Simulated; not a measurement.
Ra II, 87 electrons, occupied as [Rn] 7s1. Method: scalar-relativistic Kohn-Sham, XLYP, spin-unpolarised, spherical densities, finite nucleus; Fermi nuclear charge, rms radius 5.7211 fm; computed with a radial shooting solver on a logarithmic mesh with Libxc functionals.

Radial electron density D(r) = 4 pi r^2 rho(r):

| r (bohr) | D(r) (e/bohr) |
|---|---|
| 0.001799 | 37.49 |
| 0.002129 | 45.74 |
| 0.002498 | 54.72 |
| 0.002955 | 65.24 |
| 0.003468 | 76.07 |
| 0.004102 | 87.88 |
| 0.004852 | 99.49 |
| 0.005694 | 109.6 |
| 0.006736 | 118.1 |
| 0.007905 | 123.5 |
| 0.009351 | 125.4 |
| 0.01106 | 123.6 |
| 0.01298 | 119.1 |
| 0.01536 | 113.7 |
| 0.01802 | 110.7 |
| 0.02132 | 113.0 |
| 0.02522 | 122.9 |
| 0.02959 | 138.5 |
| 0.035 | 156.6 |
| 0.04108 | 168.5 |
| 0.04859 | 169.2 |
| 0.05702 | 158.1 |
| 0.06746 | 142.1 |
| 0.0798 | 134.4 |
| 0.09364 | 141.6 |
| 0.1108 | 157.0 |
| 0.13 | 162.0 |
| 0.1538 | 145.0 |
| 0.1819 | 115.0 |
| 0.2135 | 97.15 |
| 0.2525 | 101.3 |
| 0.2963 | 112.8 |
| 0.3505 | 108.9 |
| 0.4114 | 85.57 |
| 0.4866 | 57.06 |
| 0.5756 | 40.30 |
| 0.6755 | 34.87 |
| 0.7991 | 30.93 |
| 0.9377 | 24.32 |
| 1.109 | 16.59 |
| 1.312 | 11.21 |
| 1.54 | 8.432 |
| 1.822 | 6.472 |
| 2.138 | 4.624 |
| 2.529 | 2.804 |
| 2.991 | 1.500 |
| 3.51 | 0.8075 |
| 4.153 | 0.4518 |
| 4.873 | 0.2664 |
| 5.765 | 0.1359 |
| 6.765 | 0.05761 |
| 8.002 | 0.01731 |
| 9.466 | 0.003452 |
| 11.11 | 0.0004827 |

D(r) has 4 maxima, at r = 0.00935, 0.0452, 0.126, 0.313 bohr, and minima at 0.0185, 0.0798, 0.224 bohr, inside which lie 1.85, 10.90, 30.09 electrons.

The run behind this needed 0.23 s on one thread (processor not recorded).
